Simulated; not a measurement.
Reactions of BH₃Te (`B[TeH]`).

Program: an electronic-structure code. Geometries: PBE0-D4/def2-TZVP. ΔE: electronic, gas phase. CBS: MP2 limit from def2 TZ/QZ plus the TZ coupled-cluster correction, frozen cores. This one scheme is used for every species. def2 core potentials past Kr. For As, Te outer-core shells are correlated without core-valence functions, which leaves a few kJ/mol of doubt a bond. Scalar relativity is left out up to krypton. Each species was taken in one conformer, which may not be the lowest. Close contacts that the SMILES don't draw, and that count in the energies: H···Al 2.02 Å in `B[NH][Al]([F])[SH]`.

```csv
reaction,CCSD(T)/CBS(def2) (kcal/mol)
`B[TeH]` + `NCS` → `BNCS` + H₂Te,-18.2
`B[TeH]` + `OC(O)O` → `BOC(O)O` + H₂Te,-13.4
`B[TeH]` + `N[AsH2]` → `N[AsH][TeH]` + BH₃,?
`B[TeH]` + `OCCCCl` → `OC[TeH]` + `BCCCl`,19.6
`B[TeH]` + `CC(Cl)C=N` → `B[Te]C` + `N=CCCl`,-0.1
`B[TeH]` + `[NH2][Al]([F])[SH]` → `B[NH][Al]([F])[SH]` + H₂Te,-10.0
`B[TeH]` + `C=CCC` → `B/C=C/CC` + H₂Te,11.9
`B[TeH]` + `FC1C=N1` → `FC1N=C1[TeH]` + BH₃,?
`B[TeH]` + ethylene → `BC=C` + H₂Te,?
`B[TeH]` + `C[SiH2]B1N[SiH2]1` → `[TeH]B1N[SiH2]1` + `B[SiH2]C`,10.9
```

Question: Fill in the missing values. (Best estimate.)

Answer: Computed: `B[TeH]` + `N[AsH2]` → `N[AsH][TeH]` + BH₃: +4.7 kcal/mol; `B[TeH]` + `FC1C=N1` → `FC1N=C1[TeH]` + BH₃: +22.8 kcal/mol; `B[TeH]` + ethylene → `BC=C` + H₂Te: +13.7 kcal/mol.

Largest T1 diagnostic: 0.015, for `B[TeH]`.

Wall-clock times of runs on species here (3 to 14 atoms): PBE0-D4/def2-TZVP relaxation (26 runs), 1.4 to 57 s each; PBE0-D4/def2-TZVP vibrational analysis (21 runs), 1.5 s to 3 min each. They ran on 2 to 4 threads of various AMD EPYC, Arm Neoverse and Intel Xeon processors (where recorded). Some hosts were shared with other jobs. The program was a development build.
